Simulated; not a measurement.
`F[C@H]1O[Si@H]1[GeH3]` → `FC1O[SiH2]1` + `[GeH2]` at 600 K and 1 bar (germylene loss).

Gas-phase electronic energies from the program, PBE0-D4/def2-TZVP geometries. CCSD(T)/CBS is the MP2 limit (def2-TZVPP, def2-QZVPP) plus CCSD(T) − MP2 in def2-TZVPP, frozen cores. For Ge outer-core shells are correlated without core-valence functions, which leaves a few kJ/mol of doubt a bond. Scalar relativity is left out up to krypton.

```
                species  CCSD(T)/CBS energy (Eh)  H − E (kJ/mol)  S (J/(mol·K))
`F[C@H]1O[Si@H]1[GeH3]`              -2581.18463           209.6          460.0
          `FC1O[SiH2]1`               -503.86425           145.8          346.9
               `[GeH2]`              -2077.24753            50.4          247.2
```

H − E and S are ideal-gas, rigid-rotor, harmonic terms from PBE0-D4/def2-TZVP, for one conformer and one mirror image of each species. 1 Eh = 2625.50 kJ/mol, R = 8.31446 J/(mol·K).

**Question.** By hand: ΔE, ΔH, ΔS and ΔG.

**Answer.** ΔE = (-503.86425) + (-2077.24753) − (-2581.18463) = 0.07285 Eh = 191.3 kJ/mol. Δ(H − E) = 145.8 + 50.4 − 209.6 = -13.4, so ΔH = 177.9 kJ/mol. ΔS = 346.9 + 247.2 − 460.0 = 134.1 J/(mol·K). ΔG = 177.9 − 600 × (134.1)/1000 = 97.4 kJ/mol.

**Question.** By hand: the equilibrium constant, and the temperature at which ΔG would vanish if ΔH and ΔS stayed fixed.

**Answer.** log₁₀ K = −ΔG/(RT ln 10) = -8.5. ΔG = 0 at ΔH/ΔS = 1327 K.

The number of gas molecules changes by +1, which sets the sign of ΔS. A doubt of 5 kJ/mol in ΔE shifts log₁₀ K by 0.4 here. Other conformers and mirror images would add mixing entropy, several J/(mol·K) or more a flexible species. These are equilibria of isolated gas molecules and say nothing of rates. Largest T1 diagnostic: 0.015 (customary marks: 0.02 for closed shells, 0.045 for open ones).

Wall-clock times of runs on species here (3 to 10 atoms): PBE0-D4/def2-TZVPP single point (3 runs), 0.55 to 3.9 s each; PBE0-D4/def2-TZVP relaxation (3 runs), 2.7 to 77 s each; MP2/def2-QZVPP single point (2 runs), 13 to 29 s each; PBE0-D4/def2-TZVP vibrational analysis (3 runs), 3 s to 3 min each. They ran on 2 to 4 threads of Arm Neoverse V1 (where recorded). Some hosts were shared with other jobs. The program was a development build.
